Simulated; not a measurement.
Basis sets compared for Cu(C2H4)(OH) (C2H5CuO). Charge 0, multiplicity 1. Geometry PBE0-D4/def2-SVP. The program on 4 threads of Arm Neoverse N1 on a shared host; times are rough, and most runs start from earlier orbitals.

```xyz
9

Cu    0.2196    0.6789   -0.5108
C     0.3774   -0.7492    0.9027
C    -0.9352   -0.6244    0.5042
H     1.0254   -1.5289    0.4880
H     0.7483   -0.2432    1.8007
H    -1.6457   -0.0156    1.0738
H    -1.3700   -1.3012   -0.2393
O     0.6682    2.0316   -1.5656
H     0.9122    1.7520   -2.4537
```

Binding counts from free atoms (Cu doublet, C triplet, H doublet, O triplet) in the same basis, without a counterpoise term.

```csv
level,functions,energy (Eh),HOMO (eV),LUMO (eV),binding per atom (eV),wall time
PBE-D4/def2-SVP,98,-1794.1808,-5.00,-2.13,3.92,1.6 s
PBE0-D4/def2-SVP,98,-1794.1850,-6.24,-1.31,3.77,2 s
```

(1) Estimate the rows for PBE-D4/def2-TZVP, PBE0-D4/def2-TZVP.

## Answers

(1) 
```csv
level,functions,energy (Eh),HOMO (eV),LUMO (eV),binding per atom (eV),wall time
PBE-D4/def2-TZVP,168,-1794.6218,-5.54,-2.42,3.86,2.4 s
PBE0-D4/def2-TZVP,168,-1794.6138,-6.75,-1.54,3.73,3.4 s
```
